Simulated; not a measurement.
Two members of one family (Series [CuL2]+), computed with an electronic-structure code in the gas phase. The two geometries come from different levels. Names give formal oxidation states. The structures are stationary points that may keep the symmetry of their start.

First: [Cu(C2H2)2]+ (singlet, charge 1, B3LYP-D4/def2-SVP geometry).

Cartesian coordinates in Å:
```
Cu 0.0000 0.0000 0.0000
C 0.7497 -1.9082 -0.4795
C 0.5522 -1.3231 -1.5409
H 0.9785 -2.5595 0.3551
H 0.4385 -0.9573 -2.5544
C -0.0791 1.8383 1.0219
C -1.2224 1.3926 0.9994
H 0.8585 2.3707 1.1303
H -2.2758 1.1464 1.0681
```

| level | HOMO (eV) | LUMO (eV) | gap (eV) |
| --- | --- | --- | --- |
| LDA (SPW92)/def2-TZVP | -12.25 | -7.38 | 4.87 |
| PBE-D4/def2-SVP | -12.00 | -7.07 | 4.93 |
| PBE-D4/def2-TZVP | -11.95 | -7.13 | 4.82 |
| B3LYP-D4/6-31G | -12.69 | -6.18 | 6.51 |
| CAM-B3LYP-D4/def2-TZVP | -15.01 | -4.92 | 10.09 |

Metal–donor distances: 4 × C 2.11 Å.

Second: [Cu(PH3)2]+ (singlet, charge 1, PBE-D4/def2-SVP geometry).

```xyz
9

Cu    0.0019   -0.0069   -0.0068
P    -2.1234   -0.6929    0.1076
H    -3.1317    0.2117   -0.3387
H    -2.6356   -1.0345    1.3935
H    -2.4814   -1.8608   -0.6299
P     2.1238    0.6905   -0.1097
H     2.6709    0.9551   -1.4006
H     3.1281   -0.1703    0.4239
H     2.4473    1.9082    0.5608
```

Task: Estimate how these quantities change from the first to the second (second minus first).

Result: 
| level | Δ HOMO (eV) | Δ LUMO (eV) | Δ gap (eV) |
| --- | --- | --- | --- |
| LDA (SPW92)/def2-TZVP | 1.03 | 1.04 | 0.01 |
| PBE-D4/def2-SVP | 1.31 | 1.35 | 0.04 |
| PBE-D4/def2-TZVP | 0.96 | 0.93 | -0.03 |
| B3LYP-D4/6-31G | 2.08 | 1.02 | -1.06 |
| CAM-B3LYP-D4/def2-TZVP | 1.03 | 0.73 | -0.29 |

Metal–donor distances: 2 × P 2.24 Å.

Run times: 20 timed runs behind this (inputs of 9 atoms) took 0.55 to 8.5 s of wall time each (median 1.7 s), on 4 threads of Arm Neoverse V1 or Intel Xeon Platinum 8581C. Of these: B3LYP-D4/6-31G single point (2 runs), 0.6 to 0.9 s each; CAM-B3LYP-D4/def2-TZVP single point (2 runs), 1.6 to 2 s each; PBE-D4/def2-TZVP single point (8 runs), 1 to 7 s each; B3LYP-D4/def2-SVP relaxation, 8.5 s. This isn't a like-for-like benchmark. The hosts were shared with other jobs. The program was a development build.
